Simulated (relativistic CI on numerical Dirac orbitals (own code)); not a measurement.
## Energy levels of Fm XCV

Computed by Dirac-Coulomb-Breit CI, KLI orbitals optimised for each configuration, QED by a radiative potential, unscaled Slater integrals (own radial code, finite nucleus).

Configuration list (outside the closed core 1s2): 2s2.2p2, 2s.2p3, 2p4, 2s2.2p.3s, 2s2.2p.3p, 2s2.2p.3d, 2p3.3s, 2p3.3p, 2p3.3d, 2s.2p2.3s, 2s.2p2.3p, 2s.2p2.3d, 2s2.2p.4s, 2s2.2p.4p, 2s2.2p.4d, 2s2.2p.4f, 2s2.3s2, 2s2.3s.3p, 2s2.3s.3d, 2s2.2p.5s, 2s2.3p2, 2s2.2p.5p, 2s2.2p.5d, 2s2.2p.5f, 2s2.2p.5g, 2s2.3p.3d, 2s.2p2.4s, 2s.2p.3s2, 2s2.3d2, 2s.2p2.4p, 2s.2p2.4d, 2s.2p2.4f, 2s.2p.3s.3p, 2s.2p.3s.3d, 2s.2p.3p2, 2s.2p.3p.3d. Levels of other configurations are missing.

```
No.  Configuration  Term  J   E (eV)    %  Next component (%)  Landé g        jj configuration (%)
 41      2s2.2p.3s   3P°  2  28257.6   99        1 2p3.3s 3P°    1.438               2p3/2 3s (99)
 42      2s2.2p.3s   1P°  1  28272.1   66              33 3P°    1.090               2p3/2 3s (99)
 43      2s2.2p.3p    3D  2  28434.3   48               33 1D    1.108            2p3/2 3p1/2 (98)
 44      2s2.2p.3p    3P  1  28434.9   49               28 3S    1.422            2p3/2 3p1/2 (98)
 45      2s.2p2.3s    5P  2  28601.1   83                8 3P    1.685      2s 2p1/2 2p3/2 3s (99)
 46      2s.2p2.3s    3D  3  28641.0   65               35 5P    1.372     2s 2p1/2 2p3/2 3s (100)
 47      2s.2p2.3s    3P  1  28648.3   62               22 5P    1.506      2s 2p1/2 2p3/2 3s (99)
 48      2s.2p2.3s    3D  2  28687.0   38               37 3P    1.160     2s 2p1/2 2p3/2 3s (100)
 49      2s.2p2.3p   5P°  1  28752.2   39              30 5D°    1.816  2s 2p1/2 2p3/2 3p1/2 (100)
 50      2s.2p2.3p   5D°  2  28762.8   44              27 3D°    1.281  2s 2p1/2 2p3/2 3p1/2 (100)
 51      2s.2p2.3s    3D  1  28778.4   50               44 1P    0.762     2s 2p1/2 2p3/2 3s (100)
 52      2s.2p2.3s    3P  0  28780.6  100                                  2s 2p1/2 2p3/2 3s (100)
 53      2s.2p2.3p   3D°  3  28790.6   32              29 3F°    1.151  2s 2p1/2 2p3/2 3p1/2 (100)
 54      2s.2p2.3s    1D  2  28796.3   41               37 3P    1.159      2s 2p1/2 2p3/2 3s (99)
 55      2s.2p2.3s    3P  1  28797.6   76               14 5P    1.519     2s 2p1/2 2p3/2 3s (100)
 56      2s.2p2.3p   3P°  2  28873.4   44              15 3D°    1.396   2s 2p1/2 2p3/2 3p1/2 (99)
 57      2s.2p2.3p   3D°  1  28916.2   58              16 3P°    0.865  2s 2p1/2 2p3/2 3p1/2 (100)
 58      2s.2p2.3p   3F°  2  28916.8   43              25 3D°    0.887  2s 2p1/2 2p3/2 3p1/2 (100)
 59      2s.2p2.3p   3P°  0  28917.0   50              27 5D°           2s 2p1/2 2p3/2 3p1/2 (100)
 60      2s.2p2.3p   1P°  1  29010.1   29              27 3D°    1.104   2s 2p1/2 2p3/2 3p1/2 (99)
 61         2p3.3s   3P°  2  29284.7   49              23 5S°    1.442               2p3/2 3s (99)
 62         2p3.3s   1P°  1  29299.7   32              27 3D°    1.095               2p3/2 3s (98)
 63         2p3.3p    3D  2  29422.9   25               22 1D    1.109            2p3/2 3p1/2 (99)
 64         2p3.3p    3P  1  29423.9   33               19 5P    1.427            2p3/2 3p1/2 (99)
 65      2s2.2p.4s   3P°  0  29567.1  100                                           2p1/2 4s (100)
 66      2s2.2p.4s   3P°  1  29567.7   67              33 1P°    1.270              2p1/2 4s (100)
 67      2s2.2p.4p    3D  1  29624.5   74               22 1P    0.602           2p1/2 4p1/2 (100)
 68      2s2.2p.4p    3P  0  29656.0   67               33 1S                    2p1/2 4p1/2 (100)
 69      2s.2p2.4s    5P  1  30045.5   38               33 3S    1.949         2s 2p1/2^2 4s (100)
 70      2s.2p2.4s    3P  0  30067.4   67               33 1S                  2s 2p1/2^2 4s (100)
 71      2s.2p2.4p   3P°  1  30109.0   33              19 5D°    1.282      2s 2p1/2^2 4p1/2 (100)
 72      2s.2p2.4p   3P°  0  30110.8   54              38 5D°               2s 2p1/2^2 4p1/2 (100)
 73      2s2.2p.3p    3D  3  30215.3   99         1 2p3.3p 3D    1.284            2p3/2 3p3/2 (99)
 74      2s2.2p.3p    1P  1  30217.2   55               37 3S    1.288            2p3/2 3p3/2 (99)
 75      2s2.2p.3p    3P  2  30263.4   66               33 1D    1.282            2p3/2 3p3/2 (99)
 76      2s2.2p.3p    1S  0  30307.1   66               33 3P                     2p3/2 3p3/2 (99)
 77      2s2.2p.3d   3D°  2  30342.6   52              21 1D°    1.010            2p3/2 3d3/2 (99)
 78      2s2.2p.3d   3F°  3  30351.8   53              37 1F°    1.024            2p3/2 3d3/2 (98)
 79      2s2.2p.3d   3P°  1  30360.4   54              39 3D°    1.025            2p3/2 3d3/2 (98)
 80      2s2.2p.3d   3P°  0  30372.9   99        1 2p3.3d 3P°                     2p3/2 3d3/2 (99)
 81      2s2.2p.4p    3D  2  30380.8   50               33 1D    1.128           2p1/2 4p3/2 (100)
 82      2s2.2p.4p    3P  1  30382.0   50               30 3S    1.506           2p1/2 4p3/2 (100)
 83      2s2.2p.4d   3F°  2  30415.4   75              20 1D°    0.727           2p1/2 4d3/2 (100)
 84      2s2.2p.4d   3D°  1  30427.1   50              33 1P°    0.840            2p1/2 4d3/2 (99)
 85      2s.2p2.3p   5D°  3  30561.9   49              32 5P°    1.456  2s 2p1/2 2p3/2 3p3/2 (100)
 86      2s.2p2.3p   3P°  1  30578.6   28              26 5P°    1.546  2s 2p1/2 2p3/2 3p3/2 (100)
 87      2s2.2p.4d   3P°  2  30595.0   39              29 3D°    1.308            2p1/2 4d5/2 (81)
 88      2s2.2p.4d   3F°  3  30597.5   44              33 1F°    1.082            2p1/2 4d5/2 (99)
 89      2s.2p2.3p   3F°  4  30599.5   65              34 5D°    1.273   2s 2p1/2 2p3/2 3p3/2 (99)
 90      2s.2p2.3p   3D°  2  30601.7   37              13 5P°    1.320   2s 2p1/2 2p3/2 3p3/2 (82)
 91      2s2.2p.4f    3G  3  30611.1   72               19 1F    0.795            2p1/2 4f5/2 (99)
 92      2s2.2p.4f    3F  2  30612.7   44               33 1D    0.888            2p1/2 4f5/2 (99)
 93      2s.2p2.3p   3P°  0  30625.5   77              14 5D°           2s 2p1/2 2p3/2 3p3/2 (100)
 94      2s.2p2.3p   3P°  2  30627.9   48              18 1D°    1.379   2s 2p1/2 2p3/2 3p3/2 (99)
 95      2s.2p2.3p   3D°  3  30644.8   56              24 1F°    1.236   2s 2p1/2 2p3/2 3p3/2 (99)
 96      2s.2p2.3p   1P°  1  30650.9   43              22 3D°    1.039  2s 2p1/2 2p3/2 3p3/2 (100)
 97      2s.2p2.3d    5F  2  30680.0   43               18 3P    1.121  2s 2p1/2 2p3/2 3d3/2 (100)
 98      2s.2p2.3d    5D  1  30688.0   45               22 5F    1.124  2s 2p1/2 2p3/2 3d3/2 (100)
 99      2s.2p2.3d    5F  3  30688.8   35               22 3F    1.132   2s 2p1/2 2p3/2 3d3/2 (79)
100      2s2.2p.4f    3G  4  30693.7   41               33 1G    1.057            2p1/2 4f7/2 (98)
101      2s.2p2.3d    5D  0  30695.3   81               17 3P           2s 2p1/2 2p3/2 3d3/2 (100)
102      2s2.2p.4f    3D  3  30695.7   42               24 3F    1.175            2p1/2 4f7/2 (78)
103      2s.2p2.3d    3G  4  30724.1   33               27 3F    1.080   2s 2p1/2 2p3/2 3d3/2 (98)
104      2s.2p2.3d    3D  3  30733.4   34               28 3F    1.189   2s 2p1/2 2p3/2 3d3/2 (99)
105      2s.2p2.3p   3D°  3  30736.3   44              31 3F°    1.137   2s 2p1/2 2p3/2 3p3/2 (95)
106      2s2.2p.3d   3F°  4  30737.2   98     1 2s.2p2.3p 3F°    1.207            2p3/2 3d5/2 (98)
107      2s.2p2.3p   3D°  2  30739.2   36              27 3P°    1.328   2s 2p1/2 2p3/2 3p3/2 (95)
108      2s.2p2.3d    3D  2  30744.4   35               22 3P    1.254  2s 2p1/2 2p3/2 3d3/2 (100)
109      2s2.2p.3d   1D°  2  30749.9   31              29 3P°    1.150            2p3/2 3d5/2 (69)
110      2s.2p2.3d    3P  1  30760.2   34               28 5P    1.644  2s 2p1/2 2p3/2 3d3/2 (100)
```

Energies count from the lowest computed level; ° marks odd parity. Filled j subshells are mostly left out of the jj labels.

The mean weight of the leading LS term, summed over parents, in these 70 levels is 54 %, and that of the leading jj configuration (from the same eigenvectors) 98 %, so jj coupling describes them better and the LS labels are nominal.

At this charge energies of transitions that change n are usually good to better than 1 %, and those within a shell (Δn = 0) to a few per cent.

LS names give the leading component of a level, which can be under half, so a name can repeat, a term be missing and a line seem to break the LS rules.

The calculation behind this took 6.5 s of wall time on one thread (processor not recorded).
